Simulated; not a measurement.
Cost and result up the ladder for Cu(PH3)(CN) (CH₃CuNP) (7 atoms). Charge 0, multiplicity 1. Geometry: PBE-D4/def2-SVP.

```xyz
7

Cu    0.505   -0.487   -0.488
P    -0.796    0.760    0.758
H    -0.703    0.668    2.183
H    -2.216    0.632    0.645
H    -0.718    2.185    0.649
C     1.612   -1.543   -1.541
N     2.316   -2.214   -2.206
```

The program on 4 threads of Arm Neoverse V1 on a shared host. Times are rough, and most runs start from the orbitals of an earlier one. ωB97M-V/def2-TZVP serves as the yardstick here, not as an exact answer. Differences are given only for rows in sets of like size (and for xTB, whose basis is part of the method), since another set adds its own error. Binding counts from free atoms at the same level (Cu doublet, P quartet, H doublet, C triplet, N quartet; other spins of the atoms weren't run), without zero-point energy or a counterpoise term.

LC-ωPBE has ω = 0.4 bohr⁻¹. B3LYP takes the VWN-RPA correlation. HSE06 is defined as in plane-wave codes, on full-range PBE exchange. Correlated methods freeze 16 core orbitals.

Correlated methods converge slowly with the basis.

```tsv
level	functions	wall time
PBE-D4/def2-SVP	92	0.9 s
PBE0-D4/def2-SVP	92	1.3 s
PBE-D4/def2-TZVPD	192	2.2 s
LC-ωPBE/def2-TZVP	162	2.4 s
HSE06-D4/def2-TZVP	162	3 s
MP2/def2-TZVP	162	3.4 s
CAM-B3LYP-D4/def2-TZVP	162	3.5 s
r2SCAN-D4/def2-TZVP	162	3.5 s
B3LYP-D4/def2-TZVP	162	3.5 s
PBE0-D4/def2-TZVPD	192	4 s
r2SCAN-D4/def2-TZVPD	192	4.9 s
B97M-V/def2-TZVP	162	8 s
ωB97M-V/def2-TZVP	162	8 s
CCSD(T)/def2-TZVPP	210	76 s
```

(1) Estimate what each level gives for the binding energy per atom (eV).

Answers

(1) 
| level | binding energy per atom (eV) | difference from ωB97M-V/def2-TZVP (eV) | remarks |
| --- | --- | --- | --- |
| PBE-D4/def2-SVP | 3.62 | – | – |
| PBE0-D4/def2-SVP | 3.45 | – | – |
| PBE-D4/def2-TZVPD | 3.58 | 0.10 | – |
| LC-ωPBE/def2-TZVP | 3.43 | -0.05 | – |
| HSE06-D4/def2-TZVP | 3.42 | -0.06 | – |
| MP2/def2-TZVP | 3.39 | -0.09 | test for broken spin undecided |
| CAM-B3LYP-D4/def2-TZVP | 3.46 | -0.01 | – |
| r2SCAN-D4/def2-TZVP | 3.46 | -0.02 | – |
| B3LYP-D4/def2-TZVP | 3.45 | -0.02 | – |
| PBE0-D4/def2-TZVPD | 3.42 | -0.05 | – |
| r2SCAN-D4/def2-TZVPD | 3.47 | -0.01 | – |
| B97M-V/def2-TZVP | 3.46 | -0.02 | – |
| ωB97M-V/def2-TZVP | 3.48 | 0.00 | – |
| CCSD(T)/def2-TZVPP | 3.34 | -0.14 | test for broken spin undecided |
